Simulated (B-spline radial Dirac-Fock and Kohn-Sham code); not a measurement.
## How the binding energies of Fm⁹³⁺ add up

System: Fm⁹³⁺, configuration [He] 2s2 2p3; nuclear rms radius 5.8852 fm (A = 257).

The run's input, task.json:

```json
{"items": [{
  "Z": 100,
  "q": 93,
  "cfg": [[1, 0, 2], [2, 0, 2], [2, 1, 3]],
  "A": 257,
  "rrms": 5.8852,
  "do": ["binding"]
}]}
```

Command: `python xray_run.py task.json out`

Calculated with a B-spline atomic structure program, using multi-electron Dirac-Fock with separately optimised hole states, Breit and Lamb-shift corrections added in first order. Correlation and solid-state effects are left out. Energies are counted from the vacuum level.

All terms are in eV, carry their sign (relaxation lowers the binding energy) and add up to the binding energy; ⟨r⟩ is the mean radius of the orbital in the initial state.

```
subshell  −ε (Koopmans)  relaxation    Gaunt  retardation  self-energy  vacuum polarisation  binding energy  ⟨r⟩ (bohr)
       K       155291.9      -19.62  -583.12        32.39      -489.05               138.96        154371.5       0.012
      L1        38642.5       -2.03   -73.72         5.58       -90.00                24.93         38507.2       0.048
    L2,3        33976.7       -2.19   -84.83        18.22       -11.77                 1.28         33897.4       0.049
```

For the deepest level, K (1s), the Breit terms make up -0.357 % of the binding energy, QED -0.227 % and orbital relaxation -0.013 %.

Going to the tabulated ground configuration of the next ion removes an electron from L2,3 (2p), computed at 33897.4 eV. NIST lists 31800 ± 400 eV as the ionisation energy of this species (theoretical), -2097.38 eV from the computed value. Where a p, d or f shell is open in either ion the computed value averages over both j values and all terms, while the table refers to the lowest levels; that difference holds spin-orbit splitting (largest in heavy or highly charged ions), term energies where several electrons share open shells, and correlation, and it can reach 10 % or more.
